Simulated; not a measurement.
Program: an electronic-structure code.

Input:

```yaml
crystal:
  periodic: [false, false, false]
  atoms:
    - { symbol: B, position_ang: [-0.889, 0.094, -1.2562] }
    - { symbol: F, position_ang: [-0.0593, 1.4735, -1.7467] }
    - { symbol: Cl, position_ang: [-0.3509, -1.2623, -2.1615] }
    - { symbol: Cl, position_ang: [-2.5349, 0.4615, -0.9504] }
    - { symbol: H, position_ang: [0.4128, 1.2929, -0.6535] }
    - { symbol: O, position_ang: [0.0951, 0.3667, 0.1595] }
    - { symbol: Si, position_ang: [0.7123, -0.4738, 1.4202] }
    - { symbol: H, position_ang: [-0.4106, -0.8466, 2.2718] }
    - { symbol: H, position_ang: [1.4303, -1.6407, 0.9168] }
    - { symbol: H, position_ang: [1.5942, 0.5349, 1.9998] }
basis:
  gaussian: { orbitals: def2-SVP }
hamiltonian:
  xc: pbe
  dispersion: d4
neb:
  order_check: false
  images: 7
  f_tol: 0.05
  max_iterations: 8
  final_atoms:
    - { symbol: B, position: [-0.889, 0.094, -1.2562] }
    - { symbol: F, position: [-0.0593, 1.4735, -1.7467] }
    - { symbol: Cl, position: [-0.3509, -1.2623, -2.1615] }
    - { symbol: Cl, position: [-2.5349, 0.4615, -0.9504] }
    - { symbol: H, position: [0.4128, 1.2929, -0.6535] }
    - { symbol: O, position: [0.0951, 0.3667, 0.1595] }
    - { symbol: Si, position: [0.7123, -0.4738, 1.4202] }
    - { symbol: H, position: [-0.4106, -0.8466, 2.2718] }
    - { symbol: H, position: [1.4303, -1.6407, 0.9168] }
    - { symbol: H, position: [1.5942, 0.5349, 1.9998] }
  initial_path: idpp
```

Run as:

```bash
$ dft run input.yaml --threads 2 --pin off --max-ram 3072MiB --backend cpu --events-out ev --progress --plain --runs-dir out
```

Does this input run?

The program refused the input.

```
Error: 10 input errors — fix all and re-run
  1. invalid value for `neb.final_atoms`: atom 0 takes position alone, and under basis.gaussian position_ang alone
  2. invalid value for `neb.final_atoms`: atom 1 takes position alone, and under basis.gaussian position_ang alone
  3. invalid value for `neb.final_atoms`: atom 2 takes position alone, and under basis.gaussian position_ang alone
  4. invalid value for `neb.final_atoms`: atom 3 takes position alone, and under basis.gaussian position_ang alone
  5. invalid value for `neb.final_atoms`: atom 4 takes position alone, and under basis.gaussian position_ang alone
  6. invalid value for `neb.final_atoms`: atom 5 takes position alone, and under basis.gaussian position_ang alone
  7. invalid value for `neb.final_atoms`: atom 6 takes position alone, and under basis.gaussian position_ang alone
  8. invalid value for `neb.final_atoms`: atom 7 takes position alone, and under basis.gaussian position_ang alone
  9. invalid value for `neb.final_atoms`: atom 8 takes position alone, and under basis.gaussian position_ang alone
 10. invalid value for `neb.final_atoms`: atom 9 takes position alone, and under basis.gaussian position_ang alone
```

Time and hardware: the PBE-D4/def2-SVP path search behind this (10 atoms in its input) lasted 0.04 s of wall time on 2 threads of Arm Neoverse N1. The host was shared, and the program was a development build.
